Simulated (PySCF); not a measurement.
# Electron correlation in O⁺ (oxygen, charge +1)

[He] 2s1 2p4, high-spin 4P determinant (an excited configuration). Computed with PySCF 2.14 in dyall-acv3z (15s9p4d2f, 76 functions), with scalar relativity by spin-free X2C-1e. Frozen: nothing; 7 electrons correlated; the 5 highest virtual orbitals of each spin left out.

```csv
level,correlation energy (mhartree)
CCSD,-171.34
(T),-2.56
CCSD(T),-173.90
```

Diagnostics: T1 = 0.0057, D1 = 0.0157, largest double amplitude 0.057.

Is a single reference adequate?

Yes: T1 lies below 0.03 and no double amplitude reaches 0.07.
